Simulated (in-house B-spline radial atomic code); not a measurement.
Response of Fr II (Fr+) as one setting changes: the radius of a hard wall (bohr). Method: PBE. A dash marks a strongly mixed or unbound state. A box has no continuum, so excitations may lie above minus the highest level. Computed with an all-electron radial atomic-structure program (B-spline basis): linear response of the closed shell [Xe] 4f14 5d10 6s2 6p6 with the functional's adiabatic kernel; scalar-relativistic (spin-free one-electron X2C), finite nucleus, no spin-orbit coupling, no double excitations, S, P, D and F terms only; shells from n = 4 respond. Only terms of natural parity with L up to 3 were computed.

Spin-orbit coupling is strong here, so these LS terms don't match observed levels.

```json
{"radius of a hard wall (bohr)": "2.5", "lowest 1P (eV)": "6p → 6d 45.85", "lowest 3P, Tamm-Dancoff (eV)": "6p → 6d 38.54", "minus highest occupied level (eV)": "-22.289", "α (bohr³)": "3.083"}
{"radius of a hard wall (bohr)": "3", "lowest 1P (eV)": "6p → 6d 34.56", "lowest 3P, Tamm-Dancoff (eV)": "6p → 6d 27.424", "minus highest occupied level (eV)": "-0.136", "α (bohr³)": "5.207"}
{"radius of a hard wall (bohr)": "3.5", "lowest 1P (eV)": "?", "lowest 3P, Tamm-Dancoff (eV)": "?", "minus highest occupied level (eV)": "?", "α (bohr³)": "?"}
{"radius of a hard wall (bohr)": "4", "lowest 1P (eV)": "6p → 6d 23.917", "lowest 3P, Tamm-Dancoff (eV)": "6p → 6d 18.120", "minus highest occupied level (eV)": "13.444", "α (bohr³)": "10.67"}
{"radius of a hard wall (bohr)": "4.5", "lowest 1P (eV)": "-", "lowest 3P, Tamm-Dancoff (eV)": "6p → 6d 16.150", "minus highest occupied level (eV)": "15.512", "α (bohr³)": "13.36"}
{"radius of a hard wall (bohr)": "5.5", "lowest 1P (eV)": "6p → 7s 15.433", "lowest 3P, Tamm-Dancoff (eV)": "6p → 6d 14.054", "minus highest occupied level (eV)": "17.022", "α (bohr³)": "17.43"}
{"radius of a hard wall (bohr)": "6.5", "lowest 1P (eV)": "?", "lowest 3P, Tamm-Dancoff (eV)": "?", "minus highest occupied level (eV)": "?", "α (bohr³)": "?"}
{"radius of a hard wall (bohr)": "8", "lowest 1P (eV)": "6p → 7s 12.066", "lowest 3P, Tamm-Dancoff (eV)": "6p → 7s 11.649", "minus highest occupied level (eV)": "17.455", "α (bohr³)": "20.38"}
{"radius of a hard wall (bohr)": "10", "lowest 1P (eV)": "6p → 7s 11.715", "lowest 3P, Tamm-Dancoff (eV)": "6p → 7s 11.353", "minus highest occupied level (eV)": "17.462", "α (bohr³)": "20.51"}
{"radius of a hard wall (bohr)": "15", "lowest 1P (eV)": "6p → 7s 11.652", "lowest 3P, Tamm-Dancoff (eV)": "6p → 7s 11.304", "minus highest occupied level (eV)": "17.462", "α (bohr³)": "20.51"}
```

Q: What belongs in the row for 3.5?

A: lowest 1P (eV): 6p → 6d 28.030; lowest 3P, Tamm-Dancoff (eV): 6p → 6d 21.455; minus highest occupied level (eV): 9.159; α (bohr³): 7.837.

Q: What belongs in the row for 6.5?

A: lowest 1P (eV): 6p → 7s 13.229; lowest 3P, Tamm-Dancoff (eV): 6p → 7s 12.651; minus highest occupied level (eV): 17.372; α (bohr³): 19.48.

Time and hardware: 10 timed runs behind this took 3.8 to 6.3 s of wall time each (median 4.7 s), on one thread of Arm Neoverse N1. The hosts were shared with other jobs.
